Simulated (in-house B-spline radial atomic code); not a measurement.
Whole-atom quantities along the 102-electron series, configuration 1s2 2s2 2p6 3s2 3p6 3d10 4s2 4p6 4d10 4f14 5s2 5p6 5d10 5f14 6s2 6p6 6d3/2(2). Breit and QED terms are first order and not part of the total energy; the density at the nucleus is averaged over the nuclear charge. Computed with a radial B-spline atomic code at the basis-set limit: Dirac-Hartree-Fock, jj configuration that fills j = l - 1/2 first, finite nuclei.

For ions that NIST doesn't list, the configuration is carried over from the isoelectronic series.

```csv
ion,Z,E/Z² (Eh),Σ<r²> (bohr²),n(0)/Z³ (bohr⁻³),Lamb diamagnetic shielding (ppm),repulsion over attraction,Breit energy (eV),vacuum polarisation (eV)
Db3+,105,-3.6006,49.747,13.726,18015.9,0.12937,1628.92,-497.73
Sg4+,106,-3.6241,45.417,14.537,18369.2,0.12813,1689.66,-531.24
Bh5+,107,-3.6479,41.952,15.406,18730.7,0.12684,1752.44,-567.18
Hs6+,108,-3.672,39.051,16.37,19101.4,0.12552,1817.38,-605.92
Mt7+,109,-3.6963,36.556,17.259,19479.4,0.12418,1884.38,-646.7
Ds8+,110,-3.7208,34.37,18.259,19867.8,0.1228,1953.72,-690.72
Rg9+,111,-3.7458,32.43,19.421,20268.1,0.12139,2025.57,-738.57
Cn10+,112,-3.771,30.689,20.612,20678.8,0.11997,2099.87,-789.67
Fl12+,114,-3.8226,27.684,23.288,21537,0.11704,2256.51,-903.97
Mc13+,115,-3.849,26.373,24.843,21987.2,0.11554,2339.19,-968.27
Lv14+,116,-3.8758,25.167,26.438,22450.5,0.11403,2424.8,-1037.03
Ts15+,117,-3.9031,24.054,28.215,22930.3,0.11249,2513.69,-1111.65
Og16+,118,-3.9309,23.022,30.135,23426.8,0.11093,2605.96,-1192.25
```

(1) With what power of Z does the column «Σ<r²> (bohr²)» change over this range?

## Answers

(1) A fit of the logarithm of its size against log Z from Z = 105 to 118 has slope -6.44. Unscreened non-relativistic hydrogenic orbitals would give -2.

Run times: 13 timed runs behind this took 1.1 to 2 s of wall time each (median 1.4 s), on one thread (processor not recorded).
